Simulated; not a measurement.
Consider the ligand exchange at the Si–N bond: `C=C[SiH2]N[SiH3]` + `BN[SiH2]C` → `BN([SiH3])[SiH2]C` + `C=C[SiH2]N`.

Computed with an electronic-structure code on PBE0-D4/def2-TZVP structures; ΔE is electronic, products minus reactants. CBS: MP2 limit from def2 TZ/QZ plus the TZ coupled-cluster correction, frozen cores. This one scheme is used for every species. DFT in def2-TZVPP. One conformer a species, not always the lowest.

`C=C[SiH2]N[SiH3]`:

```xyz
14

C    -2.055    1.581   -1.387
C    -1.490    0.442   -0.994
Si   -0.460    0.326    0.547
N     1.150   -0.197    0.206
Si    2.044   -1.508    0.882
H    -1.936    2.498   -0.816
H    -2.659    1.653   -2.287
H    -1.639   -0.447   -1.606
H    -1.014   -0.671    1.500
H    -0.496    1.682    1.168
H     1.645    0.360   -0.478
H     1.138   -2.240    1.801
H     2.533   -2.435   -0.176
H     3.239   -1.044    1.641
```

`BN[SiH2]C`:

Z-matrix (Å, degrees):
```
Si
N 1 1.750
C 1 1.864 2 111.8
H 1 1.489 2 108.3 3 -120.2
H 1 1.483 2 106.7 3 121.6
B 2 1.397 1 126.8 3 -107.1
H 2 1.011 1 116.6 3 72.0
H 3 1.093 1 110.5 2 -178.9
H 3 1.092 1 110.8 2 61.1
H 3 1.093 1 111.1 2 -59.1
H 6 1.199 2 119.8 1 179.0
H 6 1.198 2 119.0 1 -0.9
```

`BN([SiH3])[SiH2]C`:

```xyz
15

B    -1.291   -0.138   -1.341
N    -0.289    0.450   -0.548
Si   -0.345    2.131   -0.068
Si    1.052   -0.566   -0.026
C     0.500   -1.809    1.243
H    -1.193   -1.298   -1.645
H    -2.234    0.504   -1.709
H     0.781    2.883   -0.682
H    -1.639    2.710   -0.499
H    -0.209    2.230    1.410
H     1.639   -1.244   -1.209
H     2.069    0.353    0.557
H     0.082   -1.309    2.120
H    -0.264   -2.470    0.827
H     1.342   -2.425    1.570
```

`C=C[SiH2]N`:

Cartesian coordinates in Å:
```
C 1.686 -0.547 -0.142
C 0.834 -0.290 0.847
Si -0.915 0.288 0.559
N -1.354 0.463 -1.089
H 2.704 -0.884 0.035
H 1.394 -0.429 -1.182
H 1.182 -0.426 1.872
H -1.089 1.609 1.223
H -1.843 -0.697 1.179
H -1.556 -0.335 -1.667
H -1.043 1.249 -1.635
```

```csv
level,ΔE (kcal/mol)
revPBE-D4,3.1
B97M-V,3.9
PBE0-D4,3.5
r2SCAN0,3.8
```

(1) What does CCSD(T)/CBS give? (Estimate.)

Largest T1 diagnostic among the species: 0.012.

Answers

(1) The program gave: +3.5 kcal/mol. The listed levels differ from it by -0.4, 0.4, 0.0, 0.3 kcal/mol.

The D4 term adds −1.5 kcal/mol with B3LYP and −0.8 kcal/mol with PBE0; it sums over pairs of atoms, weighted by their polarisabilities, and B3LYP, whose exchange is more repulsive, gets the larger term. At CCSD(T), def2-SVP lies +0.8 kcal/mol from the extrapolated value and def2-TZVPP +0.1 kcal/mol. In def2-TZVPP, CCSD(T) changes the Hartree–Fock value by −1.8 kcal/mol (the triples alone add −0.3 kcal/mol) and MP2 changes it by −2.0 kcal/mol.

B3LYP here is the variant with VWN-RPA as its local correlation; programs differ in this.

CCSD(T)/CBS has its own doubt, a few kJ/mol and more with outer-core shells, so smaller differences from it don't rank the levels.

Wall times of runs on species here (11 to 15 atoms): revPBE-D4/def2-TZVPP single point (4 runs), 2.2 to 4.7 s each on 2 to 4 threads, plus one NVIDIA H100 GPU for one of the runs; PBE-D4/def2-TZVPP single point (4 runs), 2.8 to 6 s each on 2 to 4 threads, plus one NVIDIA H100 GPU for one of the runs; CCSD(T)/def2-SVP single point (4 runs), 6.5 to 13 s each on 2 to 4 threads; B97M-V/def2-TZVPP single point (4 runs), 3.6 to 21 s each on 2 to 4 threads, plus one NVIDIA H100 GPU for one of the runs; CCSD(T)/def2-TZVPP single point (4 runs), 3.9 s to 11 min each on 2 to 4 threads, plus one NVIDIA H100 GPU for 2 of the runs; PBE0-D4/def2-TZVP vibrational analysis (4 runs), 90 s to 5.3 min each on 2 to 4 threads, plus one NVIDIA H100 GPU for one of the runs. They ran on AMD EPYC 7R13 or Arm Neoverse V2 (where recorded). Some hosts and some GPUs were shared, so the times are rough. The program was a development build.
